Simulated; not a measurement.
# Nudged elastic band run: C2H7AsS

Input:

```yaml
crystal:
  periodic: [false, false, false]
  atoms:
    - { symbol: C, position_ang: [-0.76589, 1.591543, -0.020489] }
    - { symbol: S, position_ang: [0.91011, 1.174907, -0.588559] }
    - { symbol: C, position_ang: [0.797499, -0.638223, -0.667812] }
    - { symbol: As, position_ang: [0.969279, -1.506724, 1.141046] }
    - { symbol: H, position_ang: [-0.805577, 2.6957, 0.050517] }
    - { symbol: H, position_ang: [-0.988321, 1.16579, 0.978547] }
    - { symbol: H, position_ang: [-1.533557, 1.254808, -0.74711] }
    - { symbol: H, position_ang: [1.669042, -0.968013, -1.267647] }
    - { symbol: H, position_ang: [-0.122487, -0.952885, -1.200267] }
    - { symbol: H, position_ang: [0.343842, -2.855397, 0.708081] }
    - { symbol: H, position_ang: [-0.40864, -1.018505, 1.634394] }
basis:
  gaussian: { orbitals: def2-SVP }
hamiltonian:
  xc: pbe
  dispersion: d4
neb:
  order_check: false
  images: 7
  f_tol: 0.05
  max_iterations: 60
  final_atoms:
    - { symbol: C, position_ang: [-0.68506217, 1.51117122, 0.08160297] }
    - { symbol: S, position_ang: [0.95397555, 0.98383577, -0.49302163] }
    - { symbol: C, position_ang: [0.65126375, -0.77225434, -0.8428988] }
    - { symbol: As, position_ang: [0.31681002, -2.05447413, 0.67271272] }
    - { symbol: H, position_ang: [-0.60196509, 2.58917423, 0.319582] }
    - { symbol: H, position_ang: [-0.99190855, 0.96840891, 0.99947361] }
    - { symbol: H, position_ang: [-1.45687702, 1.37824057, -0.70459451] }
    - { symbol: H, position_ang: [1.56855442, -1.13273875, -1.35079617] }
    - { symbol: H, position_ang: [-0.18422909, -0.8926293, -1.56561313] }
    - { symbol: H, position_ang: [1.33789837, -1.38747111, 1.61362707] }
    - { symbol: H, position_ang: [-0.84316019, -1.24826207, 1.29062686] }
  initial_path:
    images:
      - { positions_ang: [[-0.76589, 1.591543, -0.020489], [0.91011, 1.174907, -0.588559], [0.797499, -0.638223, -0.667812], [0.969279, -1.506724, 1.141046], [-0.805577, 2.6957, 0.050517], [-0.988321, 1.16579, 0.978547], [-1.533557, 1.254808, -0.74711], [1.669042, -0.968013, -1.267647], [-0.122487, -0.952885, -1.200267], [0.343842, -2.855397, 0.708081], [-0.40864, -1.018505, 1.634394]] }
      - { positions_ang: [[-0.74790724, 1.57337045, -0.01754208], [0.9267463, 1.14076701, -0.52453017], [0.73704071, -0.65527264, -0.66655778], [0.84017394, -1.54996793, 1.12310791], [-0.79023216, 2.68678548, 0.07036045], [-1.02523821, 1.14502611, 0.95411296], [-1.48727025, 1.27554595, -0.78335046], [1.61995776, -1.01408955, -1.25025143], [-0.17505216, -0.91598398, -1.20459682], [0.57324621, -2.86956933, 0.65841256], [-0.40616489, -0.87361056, 1.66153585]] }
      - { positions_ang: [[-0.72992448, 1.5551979, -0.01459517], [0.9433826, 1.10662702, -0.46050134], [0.67658242, -0.67232229, -0.66530356], [0.71106887, -1.59321187, 1.10516982], [-0.77488732, 2.67787097, 0.09020391], [-1.06215543, 1.12426223, 0.92967893], [-1.4409835, 1.2962839, -0.81959092], [1.57087353, -1.06016611, -1.23285587], [-0.22761731, -0.87908297, -1.20892664], [0.80265041, -2.88374167, 0.60874412], [-0.40368979, -0.72871611, 1.6886777]] }
      - { positions_ang: [[-0.71194171, 1.53702535, -0.01164825], [0.9600189, 1.07248703, -0.3964725], [0.61612413, -0.68937193, -0.66404934], [0.58196381, -1.6364558, 1.08723174], [-0.75954249, 2.66895645, 0.11004736], [-1.09907264, 1.10349834, 0.90524489], [-1.39469675, 1.31702185, -0.85583138], [1.52178929, -1.10624266, -1.2154603], [-0.28018247, -0.84218195, -1.21325645], [1.03205462, -2.897914, 0.55907568], [-0.40121468, -0.58382167, 1.71581956]] }
      - { positions_ang: [[-0.69395895, 1.5188528, -0.00870134], [0.9766552, 1.03834704, -0.33244367], [0.55566584, -0.70642158, -0.66279512], [0.45285875, -1.67969974, 1.06929365], [-0.74419765, 2.66004193, 0.12989082], [-1.13598986, 1.08273445, 0.88081086], [-1.34841, 1.3377598, -0.89207184], [1.47270505, -1.15231921, -1.19806473], [-0.33274763, -0.80528094, -1.21758627], [1.26145882, -2.91208634, 0.50940724], [-0.39873958, -0.43892723, 1.74296141]] }
      - { positions_ang: [[-0.69173476, 1.51693241, 0.01387474], [0.97098528, 1.02471922, -0.37258816], [0.57956532, -0.72287977, -0.70782104], [0.41884656, -1.77339333, 0.97014842], [-0.70863951, 2.64232501, 0.17731361], [-1.09996953, 1.05415307, 0.91047654], [-1.37552675, 1.34787999, -0.8452025], [1.49666739, -1.14742409, -1.23624759], [-0.29561799, -0.82711803, -1.30459299], [1.28056871, -2.53093253, 0.7854622], [-0.50984473, -0.64126094, 1.62987777]] }
      - { positions_ang: [[-0.68951056, 1.51501201, 0.03645082], [0.96531537, 1.0110914, -0.41273265], [0.60346479, -0.73933796, -0.75284696], [0.38483438, -1.86708693, 0.87100319], [-0.67308137, 2.62460808, 0.22473641], [-1.0639492, 1.02557168, 0.94014223], [-1.40264351, 1.35800018, -0.79833317], [1.52062973, -1.14252898, -1.27443045], [-0.25848836, -0.84895512, -1.3915997], [1.2996786, -2.14977872, 1.06151716], [-0.62094988, -0.84359465, 1.51679414]] }
      - { positions_ang: [[-0.68728637, 1.51309162, 0.0590269], [0.95964546, 0.99746359, -0.45287714], [0.62736427, -0.75579615, -0.79787288], [0.3508222, -1.96078053, 0.77185795], [-0.63752323, 2.60689115, 0.2721592], [-1.02792888, 0.9969903, 0.96980792], [-1.42976026, 1.36812037, -0.75146384], [1.54459208, -1.13763386, -1.31261331], [-0.22135872, -0.87079221, -1.47860642], [1.31878849, -1.76862492, 1.33757212], [-0.73205504, -1.04592836, 1.4037105]] }
      - { positions_ang: [[-0.68506217, 1.51117122, 0.08160297], [0.95397555, 0.98383577, -0.49302163], [0.65126375, -0.77225434, -0.8428988], [0.31681002, -2.05447413, 0.67271272], [-0.60196509, 2.58917423, 0.319582], [-0.99190855, 0.96840891, 0.99947361], [-1.45687702, 1.37824057, -0.70459451], [1.56855442, -1.13273875, -1.35079617], [-0.18422909, -0.8926293, -1.56561313], [1.33789837, -1.38747111, 1.61362707], [-0.84316019, -1.24826207, 1.29062686]] }
```

Run as:

```bash
$ dft run input.yaml --threads 2 --pin off --max-ram 3072MiB --backend cpu --events-out ev --progress --plain --runs-dir out
```

Output, in part (warnings, iteration lines, the closing report on the highest movable image, with atoms numbered from 0):

```
NEB end point (image 0): max|allowed force component| = 5.170e-3 eV/Å (the criterion of neb.relax_end_points is 1.000e-2)
NEB end point (image 8): max|allowed force component| = 8.837e-3 eV/Å (the criterion of neb.relax_end_points is 1.000e-2)
NEB iter   1: max|band force component| = 3.955e1 eV/Å  barrier→ = 8.2151 eV  barrier← = 8.2339 eV  Δτ_max = 0.2000 Å  (352 SCF iters)
NEB iter   2: max|band force component| = 1.017e1 eV/Å  barrier→ = 2.7702 eV  barrier← = 2.7890 eV  Δτ_max = 0.2000 Å  (219 SCF iters)
NEB iter   3: max|band force component| = 5.037e0 eV/Å  barrier→ = 2.2658 eV  barrier← = 2.2846 eV  Δτ_max = 0.2000 Å  (204 SCF iters)
NEB iter   4: max|band force component| = 2.047e0 eV/Å  barrier→ = 1.7062 eV  barrier← = 1.7250 eV  Δτ_max = 0.2000 Å  (206 SCF iters)
NEB iter   5: max|band force component| = 1.381e0 eV/Å  barrier→ = 1.8907 eV  barrier← = 1.9095 eV  Δτ_max = 0.1957 Å  (207 SCF iters)
NEB iter   6: max|band force component| = 1.132e0 eV/Å  barrier→ = 2.0059 eV  barrier← = 2.0247 eV  Δτ_max = 0.1938 Å  (208 SCF iters)
NEB iter   7: max|band force component| = 1.625e0 eV/Å  barrier→ = 1.5724 eV  barrier← = 1.5912 eV  Δτ_max = 0.0999 Å  (202 SCF iters)
NEB iter   8: max|band force component| = 1.173e0 eV/Å  barrier→ = 1.3450 eV  barrier← = 1.3638 eV  Δτ_max = 0.1003 Å  (205 SCF iters)
NEB iter   9: max|band force component| = 1.539e0 eV/Å  barrier→ = 1.4847 eV  barrier← = 1.5035 eV  Δτ_max = 0.0499 Å  (204 SCF iters)
NEB iter  10: max|band force component| = 2.331e0 eV/Å  barrier→ = 1.4598 eV  barrier← = 1.4786 eV  CI = image 3  Δτ_max = 0.1004 Å  (206 SCF iters)
NEB iter  11: max|band force component| = 2.446e0 eV/Å  barrier→ = 1.3416 eV  barrier← = 1.3604 eV  CI = image 3  Δτ_max = 0.2000 Å  (205 SCF iters)
NEB iter  12: max|band force component| = 2.152e0 eV/Å  barrier→ = 1.4504 eV  barrier← = 1.4692 eV  CI = image 3  Δτ_max = 0.1887 Å  (209 SCF iters)
NEB iter  13: max|band force component| = 9.041e-1 eV/Å  barrier→ = 2.0249 eV  barrier← = 2.0437 eV  CI = image 3  Δτ_max = 0.1962 Å  (210 SCF iters)
NEB iter  14: max|band force component| = 3.249e-1 eV/Å  barrier→ = 1.9136 eV  barrier← = 1.9324 eV  CI = image 3  Δτ_max = 0.0857 Å  (203 SCF iters)
NEB iter  15: max|band force component| = 8.118e-2 eV/Å  barrier→ = 1.8862 eV  barrier← = 1.9050 eV  CI = image 3  Δτ_max = 0.0810 Å  (199 SCF iters)
NEB iter  16: max|band force component| = 8.607e-2 eV/Å  barrier→ = 1.8794 eV  barrier← = 1.8982 eV  CI = image 3  Δτ_max = 0.0406 Å  (193 SCF iters)
NEB iter  17: max|band force component| = 6.752e-2 eV/Å  barrier→ = 1.8767 eV  barrier← = 1.8955 eV  CI = image 3  Δτ_max = 0.0405 Å  (208 SCF iters)
NEB iter  18: max|band force component| = 7.706e-2 eV/Å  barrier→ = 1.8734 eV  barrier← = 1.8922 eV  CI = image 3  Δτ_max = 0.0405 Å  (202 SCF iters)
NEB iter  19: max|band force component| = 8.184e-2 eV/Å  barrier→ = 1.8697 eV  barrier← = 1.8885 eV  CI = image 3  Δτ_max = 0.0405 Å  (202 SCF iters)
NEB iter  20: max|band force component| = 8.659e-2 eV/Å  barrier→ = 1.8657 eV  barrier← = 1.8845 eV  CI = image 3  Δτ_max = 0.0405 Å  (202 SCF iters)
NEB iter  21: max|band force component| = 9.440e-2 eV/Å  barrier→ = 1.8614 eV  barrier← = 1.8802 eV  CI = image 3  Δτ_max = 0.0404 Å  (201 SCF iters)
NEB iter  22: max|band force component| = 1.034e-1 eV/Å  barrier→ = 1.8569 eV  barrier← = 1.8757 eV  CI = image 3  Δτ_max = 0.0808 Å  (202 SCF iters)
NEB iter  23: max|band force component| = 1.222e-1 eV/Å  barrier→ = 1.8473 eV  barrier← = 1.8661 eV  CI = image 3  Δτ_max = 0.1610 Å  (205 SCF iters)
NEB iter  24: max|band force component| = 1.573e-1 eV/Å  barrier→ = 1.8265 eV  barrier← = 1.8453 eV  CI = image 3  Δτ_max = 0.1616 Å  (201 SCF iters)
NEB iter  25: max|band force component| = 2.677e-1 eV/Å  barrier→ = 1.8046 eV  barrier← = 1.8234 eV  CI = image 3  Δτ_max = 0.1622 Å  (204 SCF iters)
NEB iter  26: max|band force component| = 3.043e-1 eV/Å  barrier→ = 1.7842 eV  barrier← = 1.8030 eV  CI = image 3  Δτ_max = 0.2000 Å  (200 SCF iters)
NEB iter  27: max|band force component| = 2.480e-1 eV/Å  barrier→ = 1.7617 eV  barrier← = 1.7805 eV  CI = image 3  Δτ_max = 0.2000 Å  (199 SCF iters)
NEB iter  28: max|band force component| = 2.102e-1 eV/Å  barrier→ = 1.7421 eV  barrier← = 1.7609 eV  CI = image 3  Δτ_max = 0.1999 Å  (198 SCF iters)
NEB iter  29: max|band force component| = 1.908e-1 eV/Å  barrier→ = 1.7255 eV  barrier← = 1.7443 eV  CI = image 3  Δτ_max = 0.1997 Å  (194 SCF iters)
NEB iter  30: max|band force component| = 1.339e-1 eV/Å  barrier→ = 1.7151 eV  barrier← = 1.7339 eV  CI = image 3  Δτ_max = 0.1995 Å  (199 SCF iters)
NEB iter  31: max|band force component| = 1.454e-1 eV/Å  barrier→ = 1.7123 eV  barrier← = 1.7311 eV  CI = image 3  Δτ_max = 0.0999 Å  (202 SCF iters)
NEB iter  32: max|band force component| = 1.522e-1 eV/Å  barrier→ = 1.7113 eV  barrier← = 1.7301 eV  CI = image 3  Δτ_max = 0.0500 Å  (203 SCF iters)
NEB iter  33: max|band force component| = 1.044e-1 eV/Å  barrier→ = 1.7110 eV  barrier← = 1.7298 eV  CI = image 3  Δτ_max = 0.0500 Å  (202 SCF iters)
NEB iter  34: max|band force component| = 8.790e-2 eV/Å  barrier→ = 1.7109 eV  barrier← = 1.7297 eV  CI = image 3  Δτ_max = 0.0500 Å  (202 SCF iters)
NEB iter  35: max|band force component| = 4.478e-2 eV/Å  barrier→ = 1.7109 eV  barrier← = 1.7297 eV  CI = image 3  Δτ_max = 0.0000 Å  (379 SCF iters)
Total energy: -73833.57226848 eV, -2713.3337346739 hartree
Atom 0 at    -0.550126     1.704000     0.015573 Å, force    -0.000456    -0.004546    -0.000857 eV/Å
Atom 1 at     0.882783     1.068428    -0.891626 Å, force    -0.001449    -0.006258     0.000180 eV/Å
Atom 2 at     0.497330    -0.713693    -0.875767 Å, force    -0.000780     0.011897    -0.004626 eV/Å
Atom 3 at     0.339426    -1.592838     0.866981 Å, force     0.000127    -0.005779     0.004636 eV/Å
Atom 4 at    -0.322807     2.745794     0.310694 Å, force    -0.001255     0.001022     0.001943 eV/Å
Atom 5 at    -0.686340     1.078143     0.928211 Å, force     0.000721     0.002952     0.000104 eV/Å
Atom 6 at    -1.474604     1.688153    -0.597486 Å, force     0.001133     0.000518    -0.000592 eV/Å
Atom 7 at     1.296731    -1.197996    -1.467196 Å, force    -0.000300    -0.002355    -0.000952 eV/Å
Atom 8 at    -0.473238    -0.936982    -1.366897 Å, force     0.002668     0.000273    -0.000077 eV/Å
Atom 9 at     1.495162    -1.661732     1.808620 Å, force    -0.000541     0.001333    -0.000406 eV/Å
Atom 10 at    -0.939016    -2.238276     1.289595 Å, force     0.000133     0.000943     0.000646 eV/Å
Dipole moment:    -0.215008    -0.045793     0.017297 e Å
```

The run converged. The profile has 2 maxima (images 1, 3) with wells between them (image 2): this band takes more than one step, which may be the mechanism or a detour left from its start path. Neighbouring images differ by up to 1.7 eV, so the band resolves the path poorly. A vibrational analysis at the climbing image gives one clearly imaginary mode, 911i cm⁻¹: a first-order saddle point.

Final band (atoms are numbered from 1 in the order of the input):

```csv
image,path coordinate (Å),energy (kJ/mol),height of As4 over the plane of its neighbours (Å)
0,0.00,0.0,-0.91
1,1.57,4.7,-0.91
2,3.15,1.0,-0.91
3,4.72,165.1,-0.01
4,5.09,91.1,0.41
5,5.46,21.9,0.73
6,5.83,4.2,0.86
7,6.20,-0.6,0.89
8,6.57,-1.8,0.90
```

The run took 7.8 min on 2 threads of Arm Neoverse V2, with other jobs on the host, peak memory 0.17 GiB.
